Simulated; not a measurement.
These are the eigenvalues of the occupied orbitals of an atom or ion with whole-number occupations (eV). Method: scalar-relativistic Kohn-Sham, PBE, spin-polarised, spherical densities, point nucleus; computed with a radial shooting solver on a logarithmic mesh with Libxc functionals.

| orbital | eigenvalue |
|---|---|
| 1s down | -146742.3 |
| 1s up | -146742.3 |
| 2s up | -28510.32 |
| 2s down | -28510.30 |
| 2p up | -22744.40 |
| 2p down | -22744.38 |
| 3s up | -7440.736 |
| 3s down | -7440.254 |
| 3p up | -5876.033 |
| 3p down | -5875.514 |
| 3d up | -4726.209 |
| 3d down | -4725.797 |
| 4s up | -2029.612 |
| 4s down | -2029.306 |
| 4p up | -1521.439 |
| 4p down | -1521.191 |
| 4d up | -1083.272 |
| 4d down | -1082.990 |
| 4f up | -643.1275 |
| 4f down | -642.6702 |
| 5s up | -506.1619 |
| 5s down | -504.7570 |
| 5p up | -342.9717 |
| 5p down | -341.1917 |
| 5d up | -191.9546 |
| 5d down | -189.9376 |
| 6s up | -108.8959 |
| 6s down | -107.2594 |
| 6p up | -69.0984 |
| 6p down | -67.9694 |
| 5f up | -53.6628 |
| 5f down | -51.7342 |

Which element is it, and in what charge state? The configuration may be excited. Open shells, if any, are filled with parallel spins first.

Answer. Z = 101, mendelevium, charge +4: Md4+ in [Rn] 5f11. The list shows which subshells hold electrons but not how many an open one holds; the 1s level, -5392.7 hartree, gives Z - s = 103.9 by -(Z - s)^2/2, which with screening and relativity narrows Z to a few neighbours, and the depths of the outer levels then fix element, charge and occupations together.

Cost: the calculation behind this took 0.36 s (wall time) on one thread (processor not recorded).
